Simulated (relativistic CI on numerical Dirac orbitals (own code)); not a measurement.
One change at a time: Ds22+

Base calculation: Dirac-Coulomb-Breit CI, orbitals from a KLI potential per configuration, QED by a radiative potential, unscaled Slater integrals.

Configurations in the expansion (outside the closed core [Kr] 4d10 4f14 5p6 5d10): 5s²5f⁸6s², 5s²5f¹⁰, 5s²5f⁹6s, 5s²5f⁶6s²6p², 5s²5f⁸6s6p, 5s²5f⁷6s²7s, 5s5f⁹6s², 5f¹⁰6s². The list is cut by size and lacks configurations that can hold low levels.

Variants: (1) only the first 3 configurations. Shifts of the energy above 5s²5f⁸6s² ⁷F6, in cm⁻¹, for the lowest level and the first level of each name with at least 55 % of one term (blank where a level changes its place among those of its configuration and J or its character, or is not in the variant):

```json
{"Level": "5s²5f⁸6s² ⁷F6", "Base": "0.0", "Δ(1)": "0.0"}
{"Level": "5s²5f⁸6s² ⁷F5", "Base": "31077.0", "Δ(1)": "-346.2"}
{"Level": "5s²5f⁸6s² ³D1", "Base": "112324.8", "Δ(1)": "-258.5"}
{"Level": "5s²5f⁸6s² ³O12", "Base": "114148.5", "Δ(1)": "-688.0"}
```

At this charge energies of transitions that change n are usually good to better than 1 %, and those within a shell (Δn = 0) to a few per cent. Terms inside the open d or f shell come out 10 to 20 % too wide with unscaled integrals.

Ionisation energy from the two ground configurations alone: base 535.215 eV.

LS names give the leading component of a level, which can be under half, so a name can repeat, a term be missing and a line seem to break the LS rules.

Run times: of two timed runs behind this, the shorter took 0.91 s of wall time and the longer 28 s, on one thread (processor not recorded).
